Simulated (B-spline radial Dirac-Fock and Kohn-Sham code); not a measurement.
# Ionisation of each subshell: At⁵⁺

System: the At⁵⁺ ion, 1s2 2s2 2p6 3s2 3p6 3d10 4s2 4p6 4d10 4f14 5s2 5p6 5d10 6s2, inside a Watson sphere of charge -5 and radius 3 Å (a model of the Madelung potential; inside it an electron's potential energy is raised by 24.0 eV); nuclear rms radius 5.5391 fm (A = 210).

The computed values come from an atomic code on a B-spline grid: Dirac-Fock energy differences between relaxed states, corrected for Breit and QED terms. No correlation. Energies are counted from the vacuum level.

All terms are in eV, carry their sign (relaxation lowers the binding energy) and add up to the binding energy; ⟨r⟩ is the mean radius of the orbital in the initial state.

| subshell | −ε (Koopmans) | relaxation | Breit | QED | binding energy | ⟨r⟩ (bohr) |
| --- | --- | --- | --- | --- | --- | --- |
| K | 96416.4 | -95.76 | -365.04 | -193.64 | 95762.0 | 0.015 |
| L1 | 17660.5 | -56.62 | -43.41 | -30.48 | 17530.0 | 0.064 |
| L2 | 16954.3 | -61.90 | -71.85 | -1.32 | 16819.2 | 0.052 |
| L3 | 14350.6 | -57.18 | -40.58 | -3.61 | 14249.2 | 0.061 |
| M1 | 4407.9 | -30.91 | -8.24 | -7.15 | 4361.6 | 0.165 |
| M2 | 4089.8 | -32.30 | -14.05 | -0.50 | 4043.0 | 0.156 |
| M3 | 3495.8 | -29.70 | -7.33 | -0.93 | 3457.9 | 0.173 |
| M4 | 2983.9 | -33.07 | -6.14 | 0.53 | 2945.2 | 0.150 |
| M5 | 2860.1 | -32.18 | -3.97 | 0.21 | 2824.2 | 0.155 |
| N1 | 1103.3 | -12.50 | -1.75 | -1.82 | 1087.3 | 0.363 |
| N2 | 962.8 | -12.55 | -3.09 | -0.08 | 947.1 | 0.363 |
| N3 | 812.5 | -11.14 | -1.37 | -0.19 | 799.8 | 0.397 |
| N4 | 584.8 | -11.18 | -0.89 | 0.16 | 572.9 | 0.399 |
| N5 | 556.5 | -10.74 | -0.40 | 0.08 | 545.4 | 0.410 |
| N6 | 258.1 | -11.03 | 0.13 | 0.13 | 247.3 | 0.414 |
| N7 | 251.4 | -10.80 | 0.33 | 0.10 | 241.0 | 0.419 |
| O1 | 243.4 | -3.07 | -0.32 | -0.38 | 239.7 | 0.796 |
| O2 | 190.9 | -2.82 | -0.54 | 0.00 | 187.5 | 0.842 |
| O3 | 160.2 | -2.29 | -0.19 | -0.02 | 157.7 | 0.922 |
| O4 | 82.22 | -1.71 | -0.06 | 0.04 | 80.49 | 1.078 |
| O5 | 78.04 | -1.56 | 0.01 | 0.03 | 76.52 | 1.112 |
| P1 | 48.27 | -0.30 | -0.06 | -0.07 | 47.84 | 1.804 |

For the deepest level, K (1s), the Breit terms make up -0.381 % of the binding energy, QED -0.202 % and orbital relaxation -0.100 %.

Spin-orbit splittings: 2p 2570.0 eV, 3p 585.1 eV, 3d 121.1 eV, 4p 147.2 eV, 4d 27.44 eV, 4f 6.26 eV, 5p 29.79 eV, 5d 3.97 eV.
